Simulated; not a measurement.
Reaction (formal exchange of groups at the Sn–N bond): `C[NH][SnH]([Cl])[Cl]` + `BC` → `B[CH2][SnH]([Cl])[Cl]` + CH₃NH₂

Gas-phase electronic energies from the program, PBE0-D4/def2-TZVP geometries. CCSD(T)/CBS adds triple-zeta CCSD(T) − MP2 to the extrapolated MP2 energy (def2 sets, frozen cores). This one scheme is used for every species. Functionals use def2-TZVPP. B3LYP here is the variant with VWN-RPA as its local correlation; programs differ in this. Elements past krypton have def2 core potentials. For Sn outer-core shells are correlated without core-valence functions, which leaves a few kJ/mol of doubt a bond. One conformer a species, not always the lowest.

`C[NH][SnH]([Cl])[Cl]`:

Z-matrix (Å, degrees):
```
C
N 1 1.456
H 1 1.094 2 109.5
H 1 1.092 2 109.5 3 -117.2
H 1 1.097 2 114.3 3 121.6
Sn 2 1.996 1 119.3 3 166.5
H 2 1.012 1 111.7 3 -59.6
Cl 6 2.332 2 111.8 1 58.4
Cl 6 2.312 2 105.1 1 -54.9
H 6 1.694 2 114.1 1 -177.2
```

`BC`:

Cartesian coordinates in Å:
```
B 0.022 -0.525 -0.705
C 0.041 0.443 0.503
H -0.715 -0.339 -1.631
H 0.695 -1.517 -0.710
H -0.268 1.467 0.284
H -0.737 0.032 1.171
H 0.963 0.440 1.087
```

`B[CH2][SnH]([Cl])[Cl]`:

Cartesian coordinates in Å:
```
B -0.410 1.558 -0.066
C 0.643 0.567 -0.587
Sn -0.049 -1.332 0.150
Cl 1.473 -2.047 1.747
Cl -2.072 -1.081 1.266
H -0.293 2.044 1.019
H -1.375 1.814 -0.724
H 1.640 0.633 -0.148
H 0.690 0.421 -1.668
H -0.247 -2.577 -0.988
```

CH₃NH₂:

```xyz
7

C     0.438   -0.052   -0.359
N    -0.564    0.383    0.600
H     0.326   -1.084   -0.721
H     1.430    0.038    0.089
H     0.419    0.610   -1.227
H    -0.556   -0.212    1.418
H    -1.492    0.317    0.201
```

```
             level  ΔE (eV)
            B97M-V    -0.07
           PBE0-D4    -0.15
             B3LYP    -0.08
           r2SCAN0    -0.13
         CAM-B3LYP    -0.06
     CCSD/def2-SVP    -0.09
CCSD(T)/def2-TZVPP    -0.13
SCS-MP2/def2-QZVPP    -0.11
```

(1) What does CCSD(T)/CBS give? (Estimate.)

Largest T1 diagnostic among the species: 0.012.

## Answers

(1) Computed: -0.13 eV. The listed levels differ from it by 0.06, -0.02, 0.05, 0.00, 0.07, 0.04, 0.00, 0.02 eV.

In def2-TZVPP, CCSD(T) changes the Hartree–Fock value by −0.09 eV (the triples alone add −0.01 eV) and MP2 changes it by −0.10 eV. Leaving LDA and LC-ωPBE aside and taking each functional with its dispersion term where it has one, the values, not all of them listed here, spread over 0.09 eV, from HSE06-D4 to CAM-B3LYP-D4. At CCSD(T), def2-SVP lies +0.04 eV from the extrapolated value and def2-TZVPP −0.00 eV.

CCSD(T)/CBS has its own doubt, a few kJ/mol and more with outer-core shells, so smaller differences from it don't rank the levels.

Wall times of runs on species here (7 to 10 atoms): PBE0-D4/def2-TZVPP single point (4 runs), 1.1 to 4.6 s each on 2 to 4 threads; LC-wPBE/def2-TZVPP single point (2 runs), 1.5 to 3.5 s each on 2 to 4 threads; B3LYP-D4/def2-TZVPP single point (4 runs), 1.5 to 7.5 s each on 2 to 4 threads; CCSD(T)/def2-QZVPP single point, 6.5 s on one NVIDIA H100 GPU, with 2 threads; PBE0-D4/def2-TZVP relaxation (4 runs), 4.4 to 39 s each on 2 to 4 threads; PBE0-D4/def2-TZVP vibrational analysis (4 runs), 25 s to 4.1 min each on 2 to 4 threads. The processor wasn't recorded. Some GPUs were shared with other jobs. The program was a development build.
